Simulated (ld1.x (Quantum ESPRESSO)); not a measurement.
Plane-wave convergence, RRKJ potential for niobium

ld1.x (Quantum ESPRESSO) 7.5 input, shortened:

```
&input
   title='Nb', zed=41., rel=1, dft='PBESOL', iswitch=3,
   config='[Kr] 4d4 5s1 5p0'
 /
 &inputp
   pseudotype=2, tm=.false., lloc=2,
   nlcc=.true., new_core_ps=.true., rcore=0.80
 /
3
4S  1  0   2.00   0.00  1.75  1.75  0.0
4P  2  1   6.00   0.00  1.85  1.85  0.0
4D  3  2   4.00   0.00  2.50  2.50  0.0
 &test
   configts(1)='4s2 4p6 4d4 5s1 5p0'
 /
```

Occupied shells without a wave of their own: 5s. They enter only through the test configuration that unscreens the potential, and ld1.x also counts them in the model core charge.

The pseudo-atom Hamiltonian at the reference potential is diagonalised in spherical Bessel functions j_l(qr) that vanish at 20 bohr, with q² up to the cutoff. All-electron valence levels (Ry): 4s -4.2887, 5s -0.2950, 4p -2.5351, 5p -0.0798, 4d -0.2246.

Task: How do the lowest levels (Ry) of each channel move with the cutoff, and are there ghosts?

Result:

```tsv
cutoff (Ry)	s #1	s #2	s #3	p #1	p #2	d #1	f #1	Σ f·Δε (mRy)
8	-4.1164	-0.2922	0.0068	-2.0980	-0.0539	-0.0144	0.1032	3821.5
12	-4.1293	-0.2974	0.0060	-2.4260	-0.0698	-0.1057	0.1032	1457.4
18	-4.2109	-0.2988	0.0059	-2.5278	-0.0775	-0.1967	0.1032	317.8
25	-4.2651	-0.3021	0.0055	-2.5334	-0.0788	-0.2204	0.1032	77.6
30	-4.2826	-0.3040	0.0053	-2.5338	-0.0788	-0.2240	0.1032	23.4
40	-4.2884	-0.3051	0.0052	-2.5349	-0.0788	-0.2245	0.1032	2.3
50	-4.2885	-0.3052	0.0052	-2.5351	-0.0788	-0.2246	0.1032	1.0
60	-4.2887	-0.3052	0.0052	-2.5351	-0.0788	-0.2246	0.1032	0.4
400	-4.2887	-0.3052	0.0052	-2.5351	-0.0788	-0.2246	0.1032	0.0
```

Result: no extra level below or beside the all-electron valence levels (s, p, d, f tested); 10 mRy is reached at 35 Ry and 1 mRy at 50 Ry.

ld1.x takes every shell without a wave as core, so the model core holds the 5s electrons as well and exchange and correlation see them twice. This cancels in the reference configuration, but the file is broken for other ones, and its errors say nothing about a proper core correction. Its largest configuration-test error is -1018 meV.

The run behind this took 1.7 s of wall time on one thread (processor not recorded).
